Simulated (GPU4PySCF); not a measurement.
C₄H₁₆Al₂N₂O₄, neutral, multiplicity 1.

```xyz
28

Al     1.3132    -0.0119    -0.4613
Al    -1.3143     0.0151     0.4666
N      0.1246     1.3078     0.3197
H     -0.0872     2.0823    -0.3016
H      0.4395     1.7013     1.1995
O      2.5453    -0.5330     0.5931
C      3.8558    -0.1197     0.8651
H      4.3332     0.3565    -0.0003
H      3.8818     0.5956     1.6961
H      4.4671    -0.9814     1.1507
O      1.6172     0.4939    -2.0592
C      2.4531     0.0541    -3.0937
H      2.7472     0.9011    -3.7211
H      3.3696    -0.4186    -2.7193
H      1.9414    -0.6728    -3.7363
N     -0.1256    -1.3049    -0.3135
H     -0.4396    -1.6980    -1.1938
H      0.0860    -2.0795     0.3075
O     -1.6197    -0.4900     2.0644
C     -2.4617    -0.0553     3.0962
H     -1.9550     0.6715     3.7427
H     -3.3778     0.4157     2.7186
H     -2.7561    -0.9048     3.7202
O     -2.5440     0.5377    -0.5902
C     -3.8439     0.1078    -0.8860
H     -4.4420     0.9508    -1.2452
H     -3.8421    -0.6566    -1.6728
H     -4.3536    -0.3151    -0.0114
```
Charge 0, spin multiplicity 1.

Geometry optimised at B3LYP-D3(BJ)/def2-TZVP. The isomer is the one that the SMILES or the coordinates give; other isomers of the formula were not compared. The values are those of a single conformer.

The numbers are results of GPU4PySCF with PBE/pcSseg-1, not measurements. Non-relativistic, no solvent.

**Question.** Give the absolute GIAO shielding of each atom: isotropic value and principal components (ppm). (An estimate is asked for; the answer gives what the named calculation found.)

**Answer.** 
```json
[
 {"atom": "Al1", "σ(iso)": "480.4", "σ11": "442.5", "σ22": "472.7", "σ33": "525.9", "span": "83.4"},
 {"atom": "Al2", "σ(iso)": "480.4", "σ11": "442.4", "σ22": "472.7", "σ33": "526.0", "span": "83.5"},
 {"atom": "N3", "σ(iso)": "236.5", "σ11": "230.0", "σ22": "231.1", "σ33": "248.3", "span": "18.3"},
 {"atom": "H4", "σ(iso)": "31.1", "σ11": "25.6", "σ22": "26.9", "σ33": "40.8", "span": "15.2"},
 {"atom": "H5", "σ(iso)": "31.4", "σ11": "25.7", "σ22": "27.1", "σ33": "41.4", "span": "15.7"},
 {"atom": "O6", "σ(iso)": "318.1", "σ11": "268.2", "σ22": "333.4", "σ33": "352.8", "span": "84.6"},
 {"atom": "C7", "σ(iso)": "125.9", "σ11": "95.7", "σ22": "99.8", "σ33": "182.2", "span": "86.5"},
 {"atom": "H8", "σ(iso)": "27.3", "σ11": "22.3", "σ22": "25.3", "σ33": "34.3", "span": "12.0"},
 {"atom": "H9", "σ(iso)": "27.5", "σ11": "22.8", "σ22": "25.0", "σ33": "34.7", "span": "12.0"},
 {"atom": "H10", "σ(iso)": "27.5", "σ11": "23.0", "σ22": "24.6", "σ33": "34.7", "span": "11.7"},
 {"atom": "O11", "σ(iso)": "318.2", "σ11": "268.3", "σ22": "333.5", "σ33": "352.8", "span": "84.5"},
 {"atom": "C12", "σ(iso)": "125.9", "σ11": "95.8", "σ22": "99.7", "σ33": "182.2", "span": "86.4"},
 {"atom": "H13", "σ(iso)": "27.5", "σ11": "23.0", "σ22": "24.7", "σ33": "34.7", "span": "11.7"},
 {"atom": "H14", "σ(iso)": "27.3", "σ11": "22.3", "σ22": "25.3", "σ33": "34.3", "span": "12.0"},
 {"atom": "H15", "σ(iso)": "27.5", "σ11": "22.8", "σ22": "25.0", "σ33": "34.7", "span": "12.0"},
 {"atom": "N16", "σ(iso)": "236.6", "σ11": "230.1", "σ22": "231.3", "σ33": "248.5", "span": "18.3"},
 {"atom": "H17", "σ(iso)": "31.4", "σ11": "25.6", "σ22": "27.1", "σ33": "41.4", "span": "15.7"},
 {"atom": "H18", "σ(iso)": "31.1", "σ11": "25.6", "σ22": "26.9", "σ33": "40.8", "span": "15.2"},
 {"atom": "O19", "σ(iso)": "317.8", "σ11": "267.5", "σ22": "333.1", "σ33": "352.9", "span": "85.5"},
 {"atom": "C20", "σ(iso)": "125.9", "σ11": "95.8", "σ22": "99.7", "σ33": "182.2", "span": "86.4"},
 {"atom": "H21", "σ(iso)": "27.5", "σ11": "22.8", "σ22": "25.0", "σ33": "34.7", "span": "12.0"},
 {"atom": "H22", "σ(iso)": "27.3", "σ11": "22.3", "σ22": "25.3", "σ33": "34.3", "span": "12.0"},
 {"atom": "H23", "σ(iso)": "27.5", "σ11": "23.0", "σ22": "24.7", "σ33": "34.7", "span": "11.7"},
 {"atom": "O24", "σ(iso)": "317.9", "σ11": "267.7", "σ22": "333.6", "σ33": "352.6", "span": "84.9"},
 {"atom": "C25", "σ(iso)": "125.9", "σ11": "96.0", "σ22": "99.4", "σ33": "182.2", "span": "86.1"},
 {"atom": "H26", "σ(iso)": "27.5", "σ11": "23.0", "σ22": "24.7", "σ33": "34.7", "span": "11.7"},
 {"atom": "H27", "σ(iso)": "27.5", "σ11": "22.8", "σ22": "25.0", "σ33": "34.7", "span": "12.0"},
 {"atom": "H28", "σ(iso)": "27.3", "σ11": "22.3", "σ22": "25.3", "σ33": "34.3", "span": "12.0"}
]
```
